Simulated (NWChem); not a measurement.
```json
[
 {"": "A", "SMILES": "O[Si@@H](Cl)[SiH2]F", "formula": "Si2H4OClF", "geometry optimised at": "PBE0/def2-SVP"},
 {"": "B", "SMILES": "C#C[C@H](C)F", "formula": "C4H5F", "geometry optimised at": "B3LYP/6-31G* (spherical d)"},
 {"": "C", "SMILES": "C(=C\\F)/C=C", "formula": "C4H5F", "geometry optimised at": "B3LYP/6-31G* (spherical d)"},
 {"": "D", "SMILES": "C(F)=C=CC", "formula": "C4H5F", "geometry optimised at": "B3LYP/6-31G* (spherical d)"}
]
```

Question: Rank by dipole moment, lowest first, as NWChem gives it at PBE/def2-TZVP. Flexible species stand in one conformer each, which need not be the lowest.

Answer: C (1.03 D), A (1.44 D), B (1.77 D), D (2.08 D)
